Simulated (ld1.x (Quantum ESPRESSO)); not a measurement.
# Plane-wave convergence, RRKJ potential for La (Z = 57)

```
Element                 : La (Z = 57)
Generator               : ld1.x (Quantum ESPRESSO) 7.5
Type                    : norm-conserving RRKJ (Kleinman–Bylander form)
Functional              : PBE
Relativity              : scalar-relativistic
Frozen core             : [Kr] 4d10
Valence charge          : 11
Reference configuration : 4f0 5s2 5p6 5d1 6s2 6p0
Partial waves           : 5s (bound): rc 2.50 bohr; 5d (bound): rc 3.75 bohr; 4f (bound, empty): rc 2.00 bohr; 5p (bound): rc 2.60 bohr
Local potential         : the p channel
Core correction         : none
```

Occupied shells without a wave of their own: 6s. They enter only through the test configuration that unscreens the potential.

The pseudo-atom Hamiltonian at the reference potential is diagonalised in spherical Bessel functions j_l(qr) that vanish at 20 bohr, with q² up to the cutoff. All-electron valence levels (Ry): 5s -2.8609, 6s -0.2704, 5d -0.2271, 4f -0.3194, 5p -1.6464, 6p -0.0993.

Problem. How do the lowest levels (Ry) of each channel move with the cutoff, and are there ghosts?

Solution.

```tsv
cutoff (Ry)	s #1	s #2	d #1	d #2	f #1	p #1	p #2	p #3	Σ f·Δε (mRy)
8	-2.7863	-0.2408	-0.2230	0.0395	0.0887	-1.6366	-0.1014	0.0437	262.9
10	-2.8234	-0.2509	-0.2267	0.0392	0.0887	-1.6430	-0.1037	0.0429	126.3
12	-2.8465	-0.2588	-0.2271	0.0392	0.0887	-1.6432	-0.1042	0.0427	62.7
15	-2.8570	-0.2635	-0.2271	0.0392	0.0886	-1.6446	-0.1042	0.0427	24.2
18	-2.8605	-0.2660	-0.2271	0.0391	0.0886	-1.6457	-0.1043	0.0426	5.6
21	-2.8606	-0.2662	-0.2271	0.0391	0.0886	-1.6462	-0.1043	0.0426	1.7
25	-2.8607	-0.2663	-0.2271	0.0391	0.0886	-1.6463	-0.1044	0.0426	0.8
30	-2.8608	-0.2663	-0.2271	0.0391	0.0883	-1.6463	-0.1044	0.0426	0.4
35	-2.8608	-0.2663	-0.2271	0.0391	0.0467	-1.6464	-0.1044	0.0426	0.1
400	-2.8609	-0.2663	-0.2271	0.0391	-0.3194	-1.6464	-0.1044	0.0426	0.0
```

Result: no extra level below or beside the all-electron valence levels (s, d, f, p tested); 10 mRy is reached at 18 Ry and 1 mRy at 25 Ry.

The cutoffs count occupied waves only; the empty 4f level needs 55 Ry at the loose tolerance. 2 of 7 tests not solved or not reliable.

Time and hardware: the run behind this took 2.7 s of wall time on one thread (processor not recorded).
